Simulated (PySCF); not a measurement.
HISn (SMILES [SnH][I]), singlet, at a GFN2-xTB geometry (such geometries of metal compounds can be far from the true shape) (core potentials on I, Sn).

Here is a job for PySCF.
```python
from pyscf import gto, scf, dft, tdscf

mol = gto.M(
    atom='''
Sn    0.46083095    0.89762777    0.92624888
H     0.77207408    2.26352906   -0.32437039
I    -0.44931362   -0.88952674   -0.86769951
''',
    basis='def2-svp',
    ecp={'I': 'def2-svp', 'Sn': 'def2-svp'},
    verbose=3,
)

mf = dft.RKS(mol)
mf.xc = 'wb97x'
mf.kernel()
td = mf.TDA()
td.nstates = 15
td.kernel()
td.analyze(verbose=3)
```

Predict the HOMO energy from WB97X/def2-SVP, TDA (PySCF).

-8.74 eV

Predict the total energy from WB97X/def2-SVP, TDA.

-512.7106 Eh

What is the computed lowest excitation energy found (WB97X/def2-SVP, TDA)?

2.51 eV

What HOMO-LUMO gap does WB97X/def2-SVP, TDA give?

7.43 eV

What is the computed number of basis functions (WB97X/def2-SVP, TDA)?

57

Roughly what does it cost on one core?

roughly 50 core-seconds.
